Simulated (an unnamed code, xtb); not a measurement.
Final energies of Cl2HSi (drawn as Cl[SiH]Cl), multiplicity 2 in kcal/mol relative to the start "all coordinates scaled by 1.25", each level at its own relaxed geometry (xtb for GFN2-xTB, else the unnamed code in def2-TZVP; the unnamed code runs unrestricted). A star marks a level that ends at another structure (bonds, symmetry or shape) than PBE0. An optimiser finds the nearest stationary point, so a lower structure may exist.

GFN2-xTB has no spin polarisation.

The structure taken as zero, at PBE0/def2-TZVP:

```xyz
4

Cl    -1.6787    -0.8413    -0.1130
Si     0.0037     0.1724     0.4650
Cl     1.6818    -0.8305    -0.1435
H     -0.0067     1.4995    -0.2086
```
Charge 0, spin multiplicity 2.

```
start                                                                         ends at PBE0 as  GFN2-xTB   PBE        PBE0
----------------------------------  ---------------------------------------------------------  --------  ----  ----------
positions of Cl1 and Si2 exchanged  complex of ClSi + ClH (closest contact Cl···H 2.5 Å) (Cs)     47.8*  48.1  (withheld)
all coordinates scaled by 1.25                                                same bonds (Cs)       0.0   0.0         0.0
```

### Question
Estimate the withheld PBE0 energies.

### Answer

- positions of Cl1 and Si2 exchanged, PBE0: 50.4

* positions of Cl1 and Si2 exchanged, GFN2-xTB: complex of ClH + ClSi (closest contact Cl···H 2.1 Å) (Cs); against PBE0: Cl–Si 2.15 against 2.08 Å.

positions of Cl1 and Si2 exchanged at PBE0: Which piece holds the spin is not read from the run.
positions of Cl1 and Si2 exchanged at PBE0: Distances between the pieces and their soft modes are only loosely converged.
